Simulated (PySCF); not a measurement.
Intended: acetonitrile (C$_{2}$H$_{3}$N), singlet, at a GFN2-xTB geometry, MP2/6-31G* in PySCF.

Input for PySCF:
```python
from pyscf import gto, scf, mp

mol = gto.Mole()
mol.atom = '''
    C    -0.01475717    0.01116275   -1.16276182
    C     0.00347482   -0.00262846    0.27379184
    N     0.01797420   -0.01359621    1.41624111
    H    -0.00999740    1.04135020   -1.51688517
    H     0.86504779   -0.50670455   -1.54285244
    H    -0.91317570   -0.49067797   -1.52013028
'''
mol.basis = '6-31g*'
mol.verbose = 4
mol.spin = 1
mol.build()

mf = scf.RHF(mol)
mf.kernel()

pt = mp.MP2(mf)
pt.kernel()
print('E(MP2) = %.10f' % pt.e_tot)
```

Output, abridged:

```
Traceback (most recent call last):
  File "input.py", line 15, in <module>
  File "site-packages/pyscf/gto/mole.py", line 2604, in build
  File "site-packages/pyscf/gto/mole.py", line 2392, in nelec
RuntimeError: Electron number 22 and spin 1 are not consistent
Note mol.spin = 2S = Nalpha - Nbeta, not 2S+1
```

Question: Why isn't this the intended calculation, and what should change?

Answer: spin was given the multiplicity 2S+1, but PySCF reads 2S. The program stops before any SCF cycle: `RuntimeError: Electron number 22 and spin 1 are not consistent`. Mend: spin=0.
```diff
 mol.basis = '6-31g*'
-mol.spin = 1
 mol.build()
```
The mended run converges to -132.33600 Eh.
